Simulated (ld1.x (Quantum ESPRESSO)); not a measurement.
**gallium RRKJ: all-electron and pseudo phase curves**

```json
{"Element": "Ga (Z = 31)", "Generator": "ld1.x (Quantum ESPRESSO) 7.5", "Type": "norm-conserving RRKJ (Kleinman–Bylander form)", "Functional": "LDA (PZ)", "Relativity": "scalar-relativistic", "Frozen core": "[Ar]", "Valence charge": "13", "Reference configuration": "3d10 4s2 4p1", "Partial waves": "4s (bound): rc 1.65 bohr; 4p (bound): rc 1.80 bohr; 3d (bound): rc 0.80 bohr", "Local potential": "all-electron potential smoothed inside 0.90 bohr (lloc = -1)", "Core correction": "a·sin(br)/r model core, default radius (core density twice the valence density)", "rho0": "0.02"}
```

The phase is arctan(r·u′/u) with u = r·R(r), unwrapped; energies in Ry, scanned from -3 to 5 Ry. A pole is an energy at which the radial function vanishes at the test radius. The pseudo phase is shifted by a multiple of π to meet the all-electron one at the reference energy, and phase errors are pseudo minus all-electron; the curves can meet again beyond the range given. Levels narrower than the energy grid can be missing from the lists of poles.

**Question.** For each channel, where are the poles, and over which energies does the pseudopotential scatter like the atom?

**Answer.**

```
channel  radius (bohr)  reference energy (Ry)  poles, all-electron  poles, pseudo  unbroken range about the reference energy with phases within 0.05 rad  phase error 1 Ry above the reference energy (rad)
      s           1.96                  -0.67                 3.03           2.81                                                              below 4.9                                             -0.004
      p           1.96                  -0.20                 4.57    -0.05, 4.88                                                             below -0.1                                             -3.071
      d           1.96                  -1.43                -1.24          -1.24                                                        the whole range                                             +0.001
```

Note: ghost states, extra bound levels that the all-electron valence spectrum of the same l lacks: s at -161.5 eV, p at -0.79 eV. A true bound ghost makes a file unfit for plane-wave use.

Phases in the p channel:

| E (Ry) | all-electron | pseudo |
| --- | --- | --- |
| -3.00 | 1.241 | 1.231 |
| -2.52 | 1.205 | 1.195 |
| -2.04 | 1.157 | 1.147 |
| -1.56 | 1.090 | 1.079 |
| -1.08 | 0.988 | 0.978 |
| -0.60 | 0.821 | 0.815 |
| -0.12 | 0.520 | 0.515 |
| 0.36 | -0.008 | -3.098 |
| 0.84 | -0.608 | -3.679 |
| 1.32 | -0.995 | -4.079 |
| 1.80 | -1.205 | -4.304 |
| 2.28 | -1.330 | -4.438 |
| 2.76 | -1.411 | -4.525 |
| 3.24 | -1.468 | -4.586 |
| 3.72 | -1.512 | -4.632 |
| 4.20 | -1.547 | -4.669 |
| 4.68 | -1.578 | -4.700 |

Run time: the run behind this needed 1.9 s (wall time) on one thread (processor not recorded).
